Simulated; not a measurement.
BiI2 (SMILES [I][Bi][I]), doublet, geometry from GFN2-xTB (such geometries of metal compounds can be far from the true shape) (the spin is typed, not shown lowest) (core potentials on Bi, I); B3LYP/def2-SVP.

Starting point, a job that works:

The input:
Input:
```yaml
crystal:
  periodic: [false, false, false]
  atoms:
    - {symbol: Bi, position_ang: [0.89619474, 0.44438201, 0.28746279]}
    - {symbol: I, position_ang: [-1.04089611, 1.21333620, -1.58129724]}
    - {symbol: I, position_ang: [-0.36257867, -1.90925520, 1.13111966]}
basis:
  gaussian:
    orbitals: def2-SVP
hamiltonian:
  xc: b3lyp
magnetization: {spin_polarized: true, initial_magnetization: 1}
```

It converges to -810.37944 Eh.

Edit:
Input:
```diff
 hamiltonian:
-  xc: b3lyp
+  xc: b3lyyp
 magnetization: {spin_polarized: true, initial_magnetization: 1}
```

**Question.** What does the program do after this edit?

**Answer.** The functional is misspelt as b3lyyp. The program stops before any SCF cycle: `Error: YAML parse error: error: line 11 column 7: hamiltonian.xc: unknown variant 'b3lyyp', expected one of 'lda', 'lda-pw', 'pw92', 'pbe', 'pbesol', 'rpbe', 'revpbe', 'blyp', 'pbe0', 'revpbe0', 'b3lyp', 'b3lyp5', 'hse06', 'wpbeh', 'hiss', 'lc_wpbe', 'cam_b3ly`.

Edit:
```diff
   xc: b3lyp
-magnetization: {spin_polarized: true, initial_magnetization: 1}
+magnetization: {spin_polarized: true, initial_magnetization: 3}
```

**Question.** What does the program do after this edit?

**Answer.** 3 unpaired electrons were typed, another state of the same parity. The run ends without an error, but with the wrong result: -810.25453 Eh against -810.37944 Eh for the correct input (78.4 kcal/mol). Signs: <S^2> 3.75 in place of 0.75.

Edit:
```diff
 crystal:
-  periodic: [false, false, false]
   atoms:
```

**Question.** What does the program do after this edit?

**Answer.** periodic was left out. The program stops before any SCF cycle: `Error: YAML parse error: error: line 2 column 3: crystal: missing field 'lattice' (a structure is typed as 'lattice' and 'atoms', a molecule's as 'atoms' in Å alone, or read from a run's directory, 'checkpoint')`.

Edit:
```diff
 magnetization: {spin_polarized: true, initial_magnetization: 1}
+scf:
+  occupations: {method: fixed}
```

**Question.** Predict the outcome of the edited job.

**Answer.** A plane-wave key was typed in a Gaussian-basis run. The program stops before any SCF cycle: `Error: invalid value for 'basis.gaussian': such a run doesn't read scf.occupations; remove what it names`.
